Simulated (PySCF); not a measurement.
## A survey of ²⁹Si NMR shifts

Method: geometry: GFN2-xTB, PBE0/pcSseg-1 with gauge-including orbitals, in PySCF 2.14.0 with density-fitted response routines (rapidly exchanging positions averaged, no solvent model, single conformer, non-relativistic).

Shieldings were converted by a linear fit to measured shifts: ²⁹Si (scatter 8.9 ppm rms, 25.8 ppm with the 6 outliers that the fit left out vs TMS, solution or neat liquid). A few per cent of atoms miss by over 2 rms, more outside the fitted compound classes.

Problem. Give the ²⁹Si shifts of `N#C[C@@H]1CC[SiH2]/C1=C\[SiH2]F`, `CC(C)S[C@@H]1C[Si@H]1C`, `C=C(C)[SiH2]/C(F)=C/[SiH2]C#N`, `C#C[Si@@H](C#CC)[Si@@H](N)CF`, `C=C(C)[Si@@H]1C[C@@H](C#N)[Si@@H]1F`, `C#C[Si@H](O)SC[SiH2]C`, `C#C[C@H]1CS[SiH2]1`.

Solution. 
```tsv
compound	environment	δ (ppm)
[N:1]#[C:2][C@@H:3]1[CH2:4][CH2:5][SiH2:6]/[C:7]1=[CH:8]\[SiH2:9][F:10]	Si9: silicon bonded to C, F, 2 H	-11.5
[N:1]#[C:2][C@@H:3]1[CH2:4][CH2:5][SiH2:6]/[C:7]1=[CH:8]\[SiH2:9][F:10]	Si6: silicon bonded to 2 C, 2 H, in a 5-membered ring	-42.7
CC(C)S[C@@H]1C[Si@H]1C	silicon bonded to 3 C, H, in a 3-membered ring	-94.8
[CH2:1]=[C:2]([CH3:3])[SiH2:4]/[C:5]([F:6])=[CH:7]/[SiH2:8][C:9]#[N:10]	Si4: silicon bonded to 2 C, 2 H	-49.0
[CH2:1]=[C:2]([CH3:3])[SiH2:4]/[C:5]([F:6])=[CH:7]/[SiH2:8][C:9]#[N:10]	Si8: silicon bonded to 2 C, 2 H	-79.5
[CH:1]#[C:2][Si@@H:3]([C:4]#[C:5][CH3:6])[Si@@H:7]([NH2:8])[CH2:9][F:10]	Si7: silicon bonded to C, N, Si, H	-34.0
[CH:1]#[C:2][Si@@H:3]([C:4]#[C:5][CH3:6])[Si@@H:7]([NH2:8])[CH2:9][F:10]	Si3: silicon bonded to 2 C, Si, H	-85.8
[CH2:1]=[C:2]([CH3:3])[Si@@H:4]1[CH2:5][C@@H:6]([C:7]#[N:8])[Si@@H:9]1[F:10]	Si9: silicon bonded to C, F, Si, H, in a 4-membered ring	34.3
[CH2:1]=[C:2]([CH3:3])[Si@@H:4]1[CH2:5][C@@H:6]([C:7]#[N:8])[Si@@H:9]1[F:10]	Si4: silicon bonded to 2 C, Si, H, in a 4-membered ring	-10.2
[CH:1]#[C:2][Si@H:3]([OH:4])[S:5][CH2:6][SiH2:7][CH3:8]	Si3: silicon bonded to C, O, S, H	-30.5
[CH:1]#[C:2][Si@H:3]([OH:4])[S:5][CH2:6][SiH2:7][CH3:8]	Si7: silicon bonded to 2 C, 2 H	-39.5
C#C[C@H]1CS[SiH2]1	silicon bonded to C, S, 2 H, in a 4-membered ring	-15.4
```

Problem. Order these by ²⁹Si shift, lowest first.
A. C[C@@H](F)[C@H]1CC[Si@H]1C(Cl)Cl
B. C/C(=C(\[SiH3])CF)C(F)F
C. C=C(Cl)OC[SiH3]
D. [SiH3]C#C[C@@H]1CS1
E. C#C[C@H]1[SiH2]CS1

Solution. D (-88.0 ppm, silicon bonded to C, 3 H), B (-79.2 ppm, silicon bonded to C, 3 H), C (-66.9 ppm, silicon bonded to C, 3 H), E (-17.2 ppm, silicon bonded to 2 C, 2 H, in a 4-membered ring), A (-9.0 ppm, silicon bonded to 3 C, H, in a 4-membered ring).

Run times: 12 timed runs behind this (PBE0/pcSseg-1 NMR shielding; inputs of 12 to 22 atoms) needed 16 s to 2 min of wall time each (median 75 s), on one thread of Arm Neoverse N1 or Arm Neoverse V1. The hosts were shared with other jobs, which can slow a run.
